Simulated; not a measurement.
`C=C[SiH2][SiH3]` + `N[SiH2]CS[SiH3]` → `N[SiH2][SiH2][SiH3]` + `C=CCS[SiH3]`  (redistribution)

Isolated molecules relaxed with PBE0-D4/def2-TZVP; ΔE leaves out vibrations. CCSD(T)/CBS adds triple-zeta CCSD(T) − MP2 to the extrapolated MP2 energy (def2 sets, frozen cores). DFT in def2-TZVPP. B3LYP here is the variant with VWN-RPA as its local correlation; programs differ in this. One conformer a species, not always the lowest.

```tsv
level	ΔE (kcal/mol)	difference from CCSD(T)/CBS
PBE-D4	2.1	-3.5
r2SCAN-D4	4.4	-1.2
PBE0-D4	2.9	-2.7
B3LYP-D4	4.9	-0.7
ωB97X-V	4.9	-0.7
ωB97M-V	6.5	0.9
B2PLYP	6.0	0.4
PBE	2.4	-3.2
r2SCAN	4.4	-1.2
PBE0	3.2	-2.4
B3LYP	5.3	-0.3
HF/def2-TZVPP	7.3	1.7
MP2/def2-TZVPP	6.6	1.0
SCS-MP2/def2-TZVPP	6.8	1.2
CCSD/def2-TZVPP	5.7	0.1
CCSD(T)/def2-TZVPP	5.4	-0.2
HF/def2-QZVPP	7.6	2.0
MP2/def2-QZVPP	6.8	1.2
SCS-MP2/def2-QZVPP	7.0	1.4
HF/CBS(def2)	7.6	2.0
MP2/CBS(def2)	6.8	1.2
CCSD/CBS(def2)	5.9	0.3
CCSD(T)/CBS	5.6	0
```

Largest T1 diagnostic among the species: 0.013.

In def2-TZVPP, CCSD(T) changes the Hartree–Fock value by −2.0 kcal/mol (the triples alone add −0.3 kcal/mol) and MP2 changes it by −0.7 kcal/mol. From PBE to PBE0 (25 % exact exchange), in def2-TZVPP and without D4, ΔE moves by +0.8 kcal/mol.

CCSD(T)/CBS has its own doubt, a few kJ/mol and more with outer-core shells, so smaller differences from it don't rank the levels.

Wall-clock times of runs on species here (12 to 14 atoms): PBE-D4/def2-TZVPP single point (4 runs), 2 to 3.5 s each on 2 to 4 threads, plus one NVIDIA H100 GPU for one of the runs; PBE0-D4/def2-TZVP vibrational analysis (2 runs), 1.8 to 3.4 min each on 4 threads. They ran on AMD EPYC 7R13 or Arm Neoverse V2 (where recorded). Some hosts and some GPUs were shared, so the times are rough. The program was a development build.
